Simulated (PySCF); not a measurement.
Property card for `CO[C@@H]1C=N[C@@H](OC)C1`

C6H11NO2.
Z-matrix (Å and degrees, GFN2-xTB geometry), rows numbered from 1:
```
C 
O   1  1.4063
C   2  1.4061  1  113.64
C   3  1.5117  2  110.38  1  -170.63
N   4  1.2549  3  116.32  2  -131.70
C   5  1.4564  4  110.07  3    -0.07
O   6  1.4005  5  111.32  4  -109.12
C   7  1.4107  6  113.66  5   -63.95
C   3  1.5399  2  115.43  1    75.41
H   1  1.0956  2  111.73  3   -62.88
H   1  1.0973  2  111.04  3    58.72
H   1  1.0883  2  106.34  3   177.76
H   3  1.1047  2  109.76  1   -51.07
H   4  1.0775  3  121.97  2    48.19
H   6  1.1036  5  107.29  4   130.96
H   8  1.0930  7  111.00  6    60.98
H   8  1.0878  7  106.14  6  -179.44
H   8  1.0964  7  110.84  6   -60.32
H   9  1.0867  3  113.36  2  -109.03
H   9  1.0891  3  109.59  2    14.39
```

Structural features include: imine and ether.

GFN2-xTB geometry:

- Point group of the GFN2-xTB geometry: C1
- Rotational constants A, B, C of the GFN2-xTB geometry: 4.667, 0.888, 0.798 GHz

PBE0/pcSseg-1 ground state and GIAO shieldings, non-relativistic (PySCF):

- Dipole moment: 1.69 D
- HOMO energy: -7.22 eV
- LUMO energy: -0.36 eV
- HOMO–LUMO gap: 6.86 eV
- Lowest Hirshfeld atomic charge: -0.16 e on N5
- Highest Hirshfeld atomic charge: +0.08 e on C6
- 13C chemical shifts (computed TMS as zero) by class: 177.4 (C4), 107.8 (C6), 92.0 (C3), 60.6 (C1), 58.7 (C8), 40.1 (C9) ppm
- 1H chemical shifts (computed TMS as zero) by class: 7.69 (H14), 5.72 (H15), 4.54 (H13), 3.72 (H16/H17/H18), 3.50 (H10/H11/H12), 2.09 (H19), 1.76 (H20) ppm
- Isotropic shieldings of nuclei other than C and H, by class: -122 (N5), 265 (O7), 295 (O2) ppm
- Mayer bond orders between heavy atoms: C1–O2 0.93, O2–C3 0.91, C3–C4 0.97, C4–N5 1.94, N5–C6 0.98, C6–O7 0.94, O7–C8 0.92, C6–C9 1.01, C9–C3 1.02

Monoisotopic mass from the formula: 129.0790 u.

The rotational constants make it an asymmetric top with κ = (2B − A − C)/(A − C) = -0.95, nearer the prolate limit (−1). With B = h/(8π²I), that is 505.379 GHz u Å² over I, the principal moments of inertia are 108.3, 569.1 and 633.7 u Å² (most abundant isotopes). The dipole equals about 5.6 × 10⁻³⁰ C·m (1 D = 3.33564 × 10⁻³⁰ C·m). A dipole of 1.69 D is allowed in C1, and pure rotational transitions are dipole-allowed.

Isolated species at its GFN2-xTB geometry (one conformer only). NMR classes are plain means over equivalent atoms (diastereotopic ones count apart unless rotation or inversion swaps them), as if these changed places fast; in this geometry the members of some classes differ.

The PBE0/pcSseg-1 NMR shielding run behind this (20 atoms in its input) took 32 s (wall time) on one thread (processor not recorded).
